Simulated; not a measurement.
Species: the bismuth ion Bi2+. Configuration: [Hg] 6p0.5 6d0.5 (fractional occupations, a model configuration).

All-electron calculation, Dirac Kohn-Sham, PBE, spin-unpolarised, spherical densities, finite nucleus; open shells fill j = l - 1/2 first; Fermi nuclear charge, rms radius 5.5211 fm. Program: a radial shooting solver on a logarithmic mesh with Libxc functionals.

Energy parts (hartree):
total: -21573.8477
kinetic: 25198.6560
electron-nucleus: -54615.5250
Hartree: 8240.9935
exchange-correlation: -397.9722

Orbitals (lengths in bohr, moments of r in powers of bohr):
orbital  occ.  eigenvalue (hartree)       <r^4>
1s1/2       2             -3324.724   3.333e-07
2s1/2       2             -597.4428  0.00004750
2p1/2       2             -574.3182  0.00002789
2p3/2       4             -489.0814  0.00004565
3s1/2       2             -144.7247    0.001711
3p1/2       2             -134.2109    0.001478
3p3/2       4             -115.1267    0.002122
3d3/2       4             -97.79710    0.001385
3d5/2       6             -93.75057    0.001542
4s1/2       2             -33.74847     0.03716
4p1/2       2             -29.16416     0.03902
4p3/2       4             -24.46123     0.05504
4d3/2       4             -16.98045     0.06284
4d5/2       6             -16.10248     0.06955
4f5/2       6              -6.39570      0.1013
4f7/2       8              -6.19391      0.1071
5s1/2       2              -6.46754      0.8620
5p1/2       2              -4.87694       1.149
5p3/2       4              -3.97142       1.697
5d3/2       4              -1.74694       4.560
5d5/2       6              -1.63555       5.247
6s1/2       2              -1.16290       33.24
6p1/2     0.5              -0.81120       65.40
6p3/2       0              -0.70862       97.60
6d3/2     0.5              -0.35046       547.6
6d5/2       0              -0.34283       597.1

The highest occupied level is 6d3/2 at -9.536 eV. The configuration is held as typed, so some empty levels lie below it. The density falls to 0.001 e/bohr^3 at r = 4.12 bohr.

Cost: the calculation behind this took 0.26 s of wall time on one thread (processor not recorded).
